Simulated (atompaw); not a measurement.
molybdenum: PAW (atompaw) pseudisation with PBEsol, scalar-relativistic reference atom.

* Element: Mo
* Generator: atompaw 4.2.0.5
* Type: PAW
* Functional: PBEsol
* Relativity: scalar-relativistic
* Frozen core: [Ar] 3d10
* Valence charge: 14
* Reference configuration: 4s2 4p6 4d5 5s1 5p0
* Partial waves: 4s (bound): rc 1.45 bohr; 5s (bound): rc 2.50 bohr; 4p (bound): rc 1.65 bohr; 5p (bound, empty): rc 1.85 bohr; 4d (bound): rc 2.50 bohr; 4d channel at 1.2 Ry: rc 2.50 bohr
* Local potential: bessel scheme, radius 1.95 bohr
* Core correction: smooth core density matched at 1.90 bohr
* Augmentation charge: sinc compensation charge, radius 2.15 bohr; PAW radius 2.50 bohr; waves and projectors: custom rrkj gramschmidtortho

All-electron outer shells of the reference configuration (PBEsol, scalar-relativistic, ld1.x):

```json
{"shell": "3p", "level (eV)": "-378.97", "outermost node (bohr)": "0.17", "outermost maximum (bohr)": "0.38"}
{"shell": "3d", "level (eV)": "-220.99", "outermost node (bohr)": "–", "outermost maximum (bohr)": "0.32"}
{"shell": "4s", "level (eV)": "-64.30", "outermost node (bohr)": "0.51", "outermost maximum (bohr)": "0.99"}
{"shell": "4p", "level (eV)": "-38.46", "outermost node (bohr)": "0.52", "outermost maximum (bohr)": "1.06"}
{"shell": "5s", "level (eV)": "-4.12", "outermost node (bohr)": "1.34", "outermost maximum (bohr)": "2.93"}
{"shell": "4d", "level (eV)": "-3.77", "outermost node (bohr)": "0.53", "outermost maximum (bohr)": "1.38"}
{"shell": "5p", "level (eV)": "-1.01", "outermost node (bohr)": "1.54", "outermost maximum (bohr)": "4.05"}
```

Task: Does the generator finish with these settings?

Result: Yes, a potential is produced.

Task: Estimate the cutoffs (Ry, on a coarse ladder) from which the occupation-weighted sum of valence levels, in a spherical-Bessel basis at the reference potential, stays within 10 and 1 mRy of its value at 400 Ry.

Result: 30 Ry and 50 Ry.

Task: Does the potential have ghost states?

Result: No extra level below or beside the all-electron valence levels (s, p, d, f tested).

Task: Is the overlap operator S = 1 + Σ q|β⟩⟨β| positive definite (Bessel basis up to 400 Ry)?

Result: Yes: its lowest eigenvalue is 0.15 (p channel).

The atompaw run behind this took 8.2 s of wall time on one thread (processor not recorded).
